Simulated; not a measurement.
## Nudged elastic band run: Ti2S4N

The input (input.yaml):

```yaml
crystal:
  lattice:
    - [6.82, 0.0, 0.0]
    - [-3.41, 5.906293, 0.0]
    - [0.0, 0.0, 14.9]
  atoms:
    - { symbol: Ti, position: [0.01211137, -0.01091362, 0.16325597] }
    - { symbol: S, position: [0.36065769, 0.15926397, 0.2557167] }
    - { symbol: S, position: [0.19091178, 0.32260036, 0.07040896] }
    - { symbol: Ti, position: [0.03571989, 0.50228507, 0.16178744] }
    - { symbol: S, position: [0.35416335, 0.65646137, 0.25536306] }
    - { symbol: S, position: [0.19176184, 0.82147038, 0.06965097] }
    - { symbol: Ti, position: [0.52473987, -0.01062185, 0.16324555] }
    - { symbol: S, position: [0.85695928, 0.15402846, 0.25550195] }
    - { symbol: S, position: [0.68725737, 0.32203821, 0.06980362] }
    - { symbol: Ti, position: [0.52316563, 0.4774861, 0.16252213] }
    - { symbol: S, position: [0.85790091, 0.65592624, 0.25473163] }
    - { symbol: S, position: [0.69328046, 0.82658831, 0.07007964] }
    - { symbol: "N", position: [0.65055183, 0.73494512, 0.43877135] }
    - { symbol: "N", position: [0.74235324, 0.91648688, 0.45345644] }
basis:
  ecutwfc: 420.0
kpoints:
  mp_grid: { grid: [4, 4, 1] }
hamiltonian:
  xc: lda
scf:
  occupations: { method: gaussian, width: 0.15 }
  lower_state_search: "off"
neb:
  images: 5
  f_tol: 0.05
  initial_path: linear
  max_iterations: 80
  final_atoms:
    - { symbol: Ti, position: [0.0357199, 0.00228509, 0.16178744] }
    - { symbol: S, position: [0.35416336, 0.15646139, 0.25536306] }
    - { symbol: S, position: [0.19176185, 0.3214704, 0.06965097] }
    - { symbol: Ti, position: [0.01211138, 0.4890864, 0.16325597] }
    - { symbol: S, position: [0.3606577, 0.65926399, 0.2557167] }
    - { symbol: S, position: [0.19091179, 0.82260038, 0.07040896] }
    - { symbol: Ti, position: [0.52316564, -0.02251388, 0.16252213] }
    - { symbol: S, position: [0.85790092, 0.15592626, 0.25473163] }
    - { symbol: S, position: [0.69328047, 0.32658833, 0.07007964] }
    - { symbol: Ti, position: [0.52473988, 0.48937817, 0.16324555] }
    - { symbol: S, position: [0.85695929, 0.65402848, 0.25550195] }
    - { symbol: S, position: [0.68725738, 0.82203823, 0.06980362] }
    - { symbol: "N", position: [0.65055184, 1.23494514, 0.43877135] }
    - { symbol: "N", position: [0.74235325, 1.4164869, 0.45345644] }
  order_check: true
```

Command:

```bash
$ dft run input.yaml --threads 4 --pin off --max-ram 10240MiB --backend cpu --events-out ev --progress --plain --runs-dir out
```

Output, in part (warnings, iteration lines):

```
NEB end point (image 0): max|allowed force component| = 8.048e-3 eV/Å (the criterion of neb.relax_end_points is 1.000e-2)
NEB end point (image 6): max|allowed force component| = 8.048e-3 eV/Å (the criterion of neb.relax_end_points is 1.000e-2)
NEB iter   1: max|band force component| = 3.187e-1 eV/Å  barrier→ = 0.0842 eV  barrier← = 0.0842 eV  CI = image 3  Δτ_max = 0.1999 Å  (66 SCF iters)
NEB iter   2: max|band force component| = 1.342e-1 eV/Å  barrier→ = 0.0452 eV  barrier← = 0.0452 eV  CI = image 3  Δτ_max = 0.1093 Å  (44 SCF iters)
NEB iter   3: max|band force component| = 5.998e-2 eV/Å  barrier→ = 0.0390 eV  barrier← = 0.0390 eV  CI = image 3  Δτ_max = 0.2000 Å  (38 SCF iters)
NEB iter   4: max|band force component| = 4.736e-2 eV/Å  barrier→ = 0.0328 eV  barrier← = 0.0328 eV  CI = image 3  Δτ_max = 0.2000 Å  (41 SCF iters)
NEB iter   5: max|band force component| = 2.783e-1 eV/Å  barrier→ = 0.0280 eV  barrier← = 0.0280 eV  CI = image 3  Δτ_max = 0.2000 Å  (9 SCF iters)
NEB iter   6: max|band force component| = 7.350e-2 eV/Å  barrier→ = 0.0234 eV  barrier← = 0.0234 eV  CI = image 4  Δτ_max = 0.2000 Å  (43 SCF iters)
NEB iter   7: max|band force component| = 3.294e-2 eV/Å  barrier→ = 0.0206 eV  barrier← = 0.0206 eV  CI = image 4  CI's point: of a kind that is not told: the force calls were inconclusive, a negative curvature could not be distinguished from the path's own, the only one lies far off the path, or fixed occupations may fill a level only in part  Δτ_max = 0.0000 Å  (410 SCF iters)
```

The forces met the threshold. The band force fell under the threshold earlier too, but the program's further tests of the path sent the band on. By the program's own check the climbing image is of a kind that is not told: the force calls were inconclusive, a negative curvature could not be distinguished from the path's own, the only one lies far off the path, or fixed occupations may fill a level only in part (lowest curvatures found: -0.30 and 0.07 eV/Å²). Limits of this set-up: coarse k mesh, slab without dipole correction, no dispersion correction for a molecule that may bind weakly, a typed lattice constant that wasn't relaxed here.

Final band:

```
image  path coordinate (Å)  energy (eV)
    0                 0.00        0.000
    1                 0.85        0.012
    2                 1.71        0.019
    3                 2.56        0.018
    4                 3.42        0.021
    5                 4.36        0.012
    6                 5.29        0.000
```

Run time: 7.2 min on 4 threads of Intel(R) Xeon(R) Platinum 8488C (Sapphire Rapids), on a shared host, peak memory 2.6 GiB.
